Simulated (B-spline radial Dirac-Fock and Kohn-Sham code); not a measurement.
Elastic scattering of 113 eV positrons by atomic darmstadtium

Model: relativistic (Dirac) partial waves in the static field of the Dirac-Fock atom, without polarisation or absorption potentials. Program: a radial finite-basis atomic code. Below a few hundred eV the neglected polarisation potential matters, most of all at small angles.

Input of the calculation (task.json; shells as n, l, electrons):

```json
{"items": [{
  "Z": 110,
  "q": 0,
  "cfg": [[1, 0, 2], [2, 0, 2], [2, 1, 6], [3, 0, 2], [3, 1, 6], [3, 2, 10], [4, 0, 2], [4, 1, 6], [4, 2, 10], [4, 3, 14], [5, 0, 2], [5, 1, 6], [5, 2, 10], [5, 3, 14], [6, 0, 2], [6, 1, 6], [6, 2, 9], [7, 0, 1]],
  "A": 282,
  "rrms": 6.0522,
  "do": "elastic",
  "energies": [[113.0, 1]],
  "theta": [5, 10, 15, 20, 25, 30, 35, 40, 45, 50, 55, 60, 65, 70, 75, 80, 85, 90, 95, 100, 105, 110, 115, 120, 125, 130, 135, 140, 145, 150, 155, 160, 165, 170, 175]
}]}
```

Launch: `python xray2_run.py task.json out`

```csv
θ (°),dσ/dΩ (a₀²/sr)
5,43.3
10,32.6
15,21.0
20,12.2
25,6.86
30,4.02
35,2.62
40,1.91
45,1.50
50,1.22
55,1.01
60,0.851
65,0.723
70,0.621
75,0.541
80,0.476
85,0.424
90,0.381
95,0.345
100,0.316
105,0.291
110,0.270
115,0.252
120,0.237
125,0.224
130,0.213
135,0.203
140,0.195
145,0.188
150,0.183
155,0.178
160,0.174
165,0.172
170,0.170
175,0.169
```

The total elastic cross section is 19.9 a₀², the first transport cross section 5.05 a₀² and the second, weighted with (3/2) sin²θ, 8.19 a₀². The mean deflection is ⟨1 − cos θ⟩ = 0.253, and 7.9 % of the collisions scatter beyond 90°.

Phase shifts modulo π (rad) for κ = −1 to −5: -0.121, 1.041, -1.298, -0.775, -0.451.
